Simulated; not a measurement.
The first iterations of a band of BrH + CH4AlCl (9 atoms, charge 0, multiplicity 1).

These are results of RHF/def2-SVP, not measurements.

* movable images: 9
* climbing image: yes
* spring: 5.0 eV/Å²
* optimiser: quadratic models (default)
* start path: through a guess of the saddle point
* force threshold: 0.03 eV/Å
* iteration limit: 60
* end points: relaxed

First end point:

```xyz
9
Properties=species:S:1:pos:R:3
Al 0.064 -0.330 -0.001
H 0.005 -0.834 1.488
C 1.704 -0.050 -1.027
H 2.004 -0.981 -1.523
H 1.575 0.700 -1.812
H 2.538 0.259 -0.391
Cl -1.802 -0.287 -1.023
Br 0.044 2.681 1.161
H -0.742 2.346 2.282
```

Last end point:

```xyz
9
Properties=species:S:1:pos:R:3
Al -0.077 0.922 -0.613
H -0.271 -0.467 2.216
C 1.666 0.130 -0.941
H 1.656 -0.949 -0.769
H 1.962 0.292 -1.983
H 2.439 0.577 -0.311
Cl -1.851 -0.165 -0.933
Br -0.303 3.072 0.046
H 0.169 0.093 2.442
```

| iteration | highest image above the first end (eV) | largest band force component (eV/Å) |
| --- | --- | --- |
| 1 | 1.561 | 2.850 |
| 2 | 0.691 | 1.405 |
| 3 | 0.576 | 0.876 |

**Question.** Does the band converge within its limit, and where does its top end?

**Answer.** It converged. It ended after 10 iterations with the highest image 0.671 eV above the first end. A vibrational analysis at the climbing image gives one clearly imaginary mode, 1265i cm⁻¹: a first-order saddle point. The orbitals stay closed-shell, which can raise the energy where a bond breaks towards radicals; this wasn't checked here.

Time of the run: 2.5 min on 2 threads of Arm Neoverse V1 (shared host), peak memory 0.24 GiB.
